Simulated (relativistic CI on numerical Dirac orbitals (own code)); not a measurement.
## Ds⁵⁹⁺: computed level list

Method of calculation: Dirac-Coulomb-Breit CI, separate exchange-only KLI orbitals for each configuration, a model potential for QED, unscaled Slater integrals (own radial code, finite nucleus).

Configurations in the expansion (outside the closed core [Ar] 3d10 4p6 4d10): 4s2 4f5, 4s2 4f4 5s, 4s2 4f3 5s2, 4s2 4f4 5p, 4s 4f6, 4s2 4f3 5s 5p, 4s2 4f3 5p2, 4s2 4f4 6s. Levels of other configurations are missing.

```tsv
No.	Configuration	Term	J	E (cm⁻¹)	%	Lifetime (s)	jj configuration (%)
41	4s2 4f5	2F°	7/2	702489	26	2.76e-06	4f5/2^3 4f7/2^2 (94)
42	4s2 4f5	4G°	5/2	711659	42	1.29e-06	4f5/2^3 4f7/2^2 (96)
43	4s2 4f5	2H°	11/2	712072	34	2.89e-06	4f5/2^3 4f7/2^2 (97)
44	4s2 4f5	4H°	7/2	722145	35	4.65e-06	4f5/2^3 4f7/2^2 (96)
45	4s2 4f5	2D°	3/2	722731	30	2.50e-06	4f5/2^3 4f7/2^2 (98)
46	4s2 4f5	2H°	11/2	729582	38	3.60e-06	4f5/2^3 4f7/2^2 (97)
47	4s2 4f5	2G°	9/2	734710	28	9.35e-06	4f5/2^3 4f7/2^2 (92)
48	4s2 4f5	2I°	13/2	736434	29	4.10e-06	4f5/2^3 4f7/2^2 (96)
49	4s2 4f5	2F°	7/2	736620	26	1.91e-06	4f5/2^3 4f7/2^2 (95)
50	4s2 4f5	2D°	5/2	737061	36	4.27e-06	4f5/2^3 4f7/2^2 (98)
51	4s2 4f5	4P°	1/2	773508	47	1.20e-06	4f5/2^3 4f7/2^2 (99)
52	4s2 4f5	4F°	3/2	780532	32	1.05e-06	4f5/2^3 4f7/2^2 (95)
53	4s2 4f5	4I°	9/2	787173	23	1.37e-06	4f5/2^3 4f7/2^2 (92)
54	4s2 4f5	6P°	7/2	792684	33	2.16e-06	4f5/2^3 4f7/2^2 (89)
55	4s2 4f5	4I°	13/2	794697	29	2.33e-06	4f5/2^3 4f7/2^2 (95)
56	4s2 4f5	2L°	17/2	810064	40	2.05e-05	4f5/2^3 4f7/2^2 (95)
57	4s2 4f5	2H°	11/2	817828	30	7.47e-06	4f5/2^3 4f7/2^2 (91)
58	4s2 4f5	2H°	9/2	830105	33	7.90e-06	4f5/2^3 4f7/2^2 (95)
59	4s2 4f5	2K°	15/2	846657	34	1.55e-05	4f5/2^3 4f7/2^2 (88)
60	4s2 4f5	2I°	13/2	859454	42	1.19e-05	4f5/2^3 4f7/2^2 (92)
61	4s2 4f5	2H°	11/2	861304	35	7.25e-06	4f5/2^3 4f7/2^2 (95)
62	4s2 4f5	2F°	7/2	865643	37	4.96e-06	4f5/2^3 4f7/2^2 (90)
63	4s2 4f5	4D°	5/2	866139	34	2.66e-06	4f5/2^3 4f7/2^2 (90)
64	4s2 4f5	4F°	9/2	866517	28	3.42e-06	4f5/2^3 4f7/2^2 (95)
65	4s2 4f5	4F°	5/2	880042	34	2.48e-06	4f5/2^3 4f7/2^2 (89)
66	4s2 4f5	2P°	3/2	892814	31	6.63e-06	4f5/2^3 4f7/2^2 (87)
67	4s2 4f5	6H°	15/2	896882	35	8.14e-07	4f5/2^2 4f7/2^3 (94)
68	4s2 4f5	4I°	11/2	897424	32	5.90e-07	4f5/2^2 4f7/2^3 (92)
69	4s2 4f5	6H°	13/2	906884	38	7.98e-07	4f5/2^2 4f7/2^3 (89)
70	4s2 4f5	4D°	1/2	915249	42	1.22e-05	4f5/2^3 4f7/2^2 (85)
71	4s2 4f5	6F°	7/2	919985	25	6.53e-07	4f5/2^2 4f7/2^3 (84)
72	4s2 4f5	4F°	5/2	922028	35	6.01e-07	4f5/2^2 4f7/2^3 (96)
73	4s2 4f5	4K°	17/2	925656	42	1.20e-06	4f5/2^2 4f7/2^3 (98)
74	4s2 4f5	4G°	9/2	928048	22	7.34e-07	4f5/2^2 4f7/2^3 (90)
75	4s2 4f5	4M°	19/2	928093	63	1.42e-06	4f5/2^2 4f7/2^3 (99)
76	4s2 4f5	2F°	7/2	929685	30	2.62e-06	4f5/2^3 4f7/2^2 (72)
77	4s2 4f5	4D°	3/2	941967	36	6.51e-07	4f5/2^2 4f7/2^3 (92)
78	4s2 4f5	4M°	21/2	944147	51	1.87e-06	4f5/2^2 4f7/2^3 (98)
79	4s2 4f5	2H°	9/2	946877	34	6.00e-06	4f5/2^3 4f7/2^2 (77)
80	4s2 4f5	4K°	15/2	947885	53	1.30e-06	4f5/2^2 4f7/2^3 (97)
81	4s2 4f5	4L°	19/2	950248	49	1.60e-06	4f5/2^2 4f7/2^3 (99)
82	4s2 4f5	4G°	9/2	951319	28	8.67e-07	4f5/2^2 4f7/2^3 (92)
83	4s2 4f5	4P°	1/2	956423	67	8.10e-07	4f5/2^2 4f7/2^3 (97)
84	4s2 4f5	6F°	11/2	964839	29	1.03e-06	4f5/2^2 4f7/2^3 (89)
85	4s2 4f5	2M°	17/2	966903	41	2.25e-06	4f5/2^2 4f7/2^3 (98)
86	4s2 4f5	4H°	13/2	970456	38	1.16e-06	4f5/2^2 4f7/2^3 (97)
87	4s2 4f5	4K°	11/2	975581	23	1.01e-06	4f5/2^2 4f7/2^3 (96)
88	4s2 4f5	4G°	5/2	975673	22	7.18e-07	4f5/2^2 4f7/2^3 (92)
89	4s2 4f5	4D°	7/2	978649	39	1.25e-06	4f5/2^2 4f7/2^3 (90)
90	4s2 4f5	2O°	23/2	984230	100	5.62e-06	4f5/2^2 4f7/2^3 (100)
91	4s2 4f5	4H°	7/2	988726	29	7.75e-07	4f5/2^2 4f7/2^3 (92)
92	4s2 4f5	2H°	11/2	991904	37	1.31e-06	4f5/2^2 4f7/2^3 (96)
93	4s2 4f5	2L°	15/2	995981	41	1.25e-06	4f5/2^2 4f7/2^3 (98)
94	4s2 4f5	2D°	3/2	996144	29	7.93e-07	4f5/2^2 4f7/2^3 (95)
95	4s2 4f5	4F°	5/2	998019	25	9.38e-07	4f5/2^2 4f7/2^3 (95)
96	4s2 4f5	2D°	3/2	1006177	38	8.33e-06	4f5/2^3 4f7/2^2 (72)
97	4s2 4f5	4F°	9/2	1006651	29	1.43e-06	4f5/2^2 4f7/2^3 (93)
98	4s2 4f5	4I°	13/2	1010866	51	1.84e-06	4f5/2^2 4f7/2^3 (97)
99	4s2 4f5	2F°	5/2	1012203	26	1.32e-06	4f5/2^2 4f7/2^3 (64)
100	4s2 4f5	2F°	7/2	1016301	39	1.57e-06	4f5/2^2 4f7/2^3 (96)
101	4s2 4f5	2L°	17/2	1025315	85	3.25e-06	4f5/2^2 4f7/2^3 (97)
102	4s2 4f5	4I°	9/2	1028922	34	9.57e-07	4f5/2^2 4f7/2^3 (91)
103	4s2 4f5	2G°	7/2	1029454	44	2.07e-06	4f5/2^2 4f7/2^3 (93)
104	4s2 4f5	2H°	11/2	1030049	38	1.45e-06	4f5/2^2 4f7/2^3 (95)
105	4s2 4f5	2F°	5/2	1030958	25	1.51e-06	4f5/2^2 4f7/2^3 (67)
106	4s2 4f5	4F°	3/2	1031366	31	1.37e-06	4f5/2^2 4f7/2^3 (95)
107	4s2 4f5	4H°	13/2	1032890	42	1.61e-06	4f5/2^2 4f7/2^3 (97)
108	4s2 4f5	2I°	11/2	1034834	41	1.35e-06	4f5/2^2 4f7/2^3 (97)
109	4s2 4f5	2K°	15/2	1048401	52	1.72e-06	4f5/2^2 4f7/2^3 (96)
110	4s2 4f5	4G°	9/2	1054298	27	1.36e-06	4f5/2^2 4f7/2^3 (93)
```

Energies count from the lowest computed level; ° marks odd parity; lifetimes are radiative, by E1, M1, E2, M2 decay to levels of this space only. Filled j subshells are mostly left out of the jj labels.

The mean weight of the leading LS term, summed over parents, in these 70 levels is 37 %, and that of the leading jj configuration (from the same eigenvectors) 92 %, so jj coupling describes them better and the LS labels are nominal.

At this charge energies of transitions that change n are usually good to better than 1 %, and those within a shell (Δn = 0) to a few per cent.

LS names give the leading component of a level, which can be under half, so a name can repeat, a term be missing and a line seem to break the LS rules.

Time and hardware: the calculation behind this took 2.1 s of wall time on one thread (processor not recorded).
